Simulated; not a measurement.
Program: an electronic-structure code. Geometries: PBE0-D4/def2-TZVP. ΔE: electronic, gas phase. CBS: MP2 limit from def2 TZ/QZ plus the TZ coupled-cluster correction, frozen cores. This one scheme is used for every species. Functionals use def2-TZVPP. For Ge outer-core shells are correlated without core-valence functions, which leaves a few kJ/mol of doubt a bond. Scalar relativity is left out up to krypton. One conformer a species, not always the lowest.

Reaction (cleavage of the Ge–Si bond): `[CH3][GeH]([F])[SiH3]` + `CC(C)(C)N` → `[CH3][GeH]([F])[NH]C(C)(C)C` + SiH₄

`[CH3][GeH]([F])[SiH3]`:

Z-matrix (Å, degrees):
```
C
Ge 1 1.944
H 1 1.090 2 110.1
H 1 1.092 2 110.2 3 -120.2
H 1 1.091 2 109.6 3 120.0
F 2 1.757 1 105.5 3 -62.4
Si 2 2.388 1 115.0 3 53.7
H 2 1.543 1 111.4 3 -175.6
H 7 1.485 2 110.3 1 -174.7
H 7 1.486 2 109.6 1 -53.7
H 7 1.488 2 109.0 1 65.5
```

`CC(C)(C)N`:

Cartesian coordinates in Å:
```
C -0.264 1.009 -1.093
C 0.050 0.092 0.081
C 1.344 -0.666 -0.183
C -1.098 -0.899 0.285
N 0.270 0.940 1.254
H 0.550 1.720 -1.247
H -1.181 1.578 -0.907
H -0.409 0.435 -2.011
H 1.594 -1.314 0.663
H 2.169 0.033 -0.331
H 1.254 -1.297 -1.070
H -0.892 -1.558 1.133
H -1.251 -1.527 -0.598
H -2.033 -0.369 0.487
H 0.474 0.365 2.065
H -0.575 1.458 1.471
```

`[CH3][GeH]([F])[NH]C(C)(C)C`:

```xyz
22

C     0.867    2.635   -2.007
Ge    0.920    1.605   -0.371
F     2.535    0.907   -0.277
N    -0.329    0.294   -0.464
C    -0.462   -0.834    0.462
C     0.517   -1.952    0.102
C    -0.187   -0.354    1.881
C    -1.894   -1.350    0.367
H     1.019    1.978   -2.865
H    -0.094    3.140   -2.110
H     1.661    3.382   -1.998
H     0.804    2.405    0.932
H    -0.527    0.009   -1.414
H     1.545   -1.588    0.148
H     0.330   -2.311   -0.914
H     0.415   -2.802    0.782
H    -0.353   -1.168    2.589
H    -0.847    0.475    2.147
H     0.850   -0.026    1.997
H    -2.047   -2.206    1.029
H    -2.602   -0.565    0.638
H    -2.120   -1.673   -0.654
```

SiH₄:

Cartesian coordinates in Å:
```
Si 0.000 0.000 0.000
H 1.105 -0.592 0.795
H 0.408 1.340 -0.492
H -1.208 0.133 0.853
H -0.305 -0.880 -1.156
```

Question: Is it downhill or uphill in electronic energy at CCSD(T)/CBS, and by how much? (Estimate.)

Answer: Computed: Downhill: ΔE = -19.8 kJ/mol.

Question: What do these levels give: r2SCAN-D4, r2SCAN, HF/def2-SVP, MP2/def2-TZVPP, CCSD/def2-TZVPP, MP2/def2-QZVPP? (An estimate is asked.)

Answer: the program gave: r2SCAN-D4 -11.1, r2SCAN -8.4, HF/def2-SVP -24.0, MP2/def2-TZVPP -30.1, CCSD/def2-TZVPP -22.1, MP2/def2-QZVPP -27.6 kJ/mol.

Largest T1 diagnostic among the species: 0.012.

The D4 term adds −11.1 kJ/mol with B3LYP and −6.6 kJ/mol with PBE0; it sums over pairs of atoms, weighted by their polarisabilities, and B3LYP, whose exchange is more repulsive, gets the larger term. From PBE to PBE0 (25 % exact exchange), in def2-TZVPP and without D4, ΔE moves by −4.3 kJ/mol. Leaving LDA and LC-ωPBE aside and taking each functional with its dispersion term where it has one, the values, not all of them listed here, spread over 17.3 kJ/mol, from CAM-B3LYP-D4 to PBE-D4. LDA lies −13.9 kJ/mol from PBE without D4.

B3LYP here is the variant with VWN-RPA as its local correlation; programs differ in this.

Wall-clock times of runs on species here (5 to 22 atoms): PBE-D4/def2-TZVPP single point (4 runs), 0.6 to 4.4 s each on 2 to 6 threads, plus one NVIDIA H100 GPU for one of the runs; B3LYP-D4/def2-TZVPP single point (4 runs), 0.65 to 11 s each on 2 to 6 threads, plus one NVIDIA H100 GPU for one of the runs; LC-wPBE/def2-TZVPP single point, 4.8 s on one NVIDIA H100 GPU, with 6 threads; CCSD(T)/def2-QZVPP single point, 12 s on 2 threads; MP2/def2-QZVPP single point (3 runs), 7 to 42 s each on 4 to 6 threads, plus one NVIDIA H100 GPU for one of the runs; PBE0-D4/def2-TZVP vibrational analysis (3 runs), 9 s to 5.1 min each on 2 to 4 threads. The processor was Arm Neoverse V1 (where recorded). Some hosts and some GPUs were shared, so the times are rough. The program was a development build.
